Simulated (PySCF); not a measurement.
CHOS (SMILES [OH+]=C=S), charge +1, singlet, geometry from GFN2-xTB.

Input for PySCF:
```python
from pyscf import gto, scf, dft

mol = gto.Mole()
mol.atom = '''
    O    -1.559448   -0.239176    0.380886
    C    -0.384527   -0.020327    0.121879
    S     1.057372    0.108965   -0.296749
    H    -2.135197    0.291930    0.969628
'''
mol.basis = 'cc-pvdz'
mol.charge = 1
mol.spin = 0
mol.verbose = 4
mol.build()

mf = dft.RKS(mol)
mf.xc = 'b3lyp5'
mf.kernel()
```

### Question
What does this run give for the HOMO-LUMO gap, nuclear repulsion energy, Mulliken (on the basis functions themselves) charges in atom order, total energy?

### Answer

HOMO-LUMO gap: 6.69 eV
nuclear repulsion energy: 87.7275 Eh
Mulliken (on the basis functions themselves) charges in atom order: O1 0.05, C2 0.21, S3 0.46, H4 0.28
total energy: -511.6877 Eh
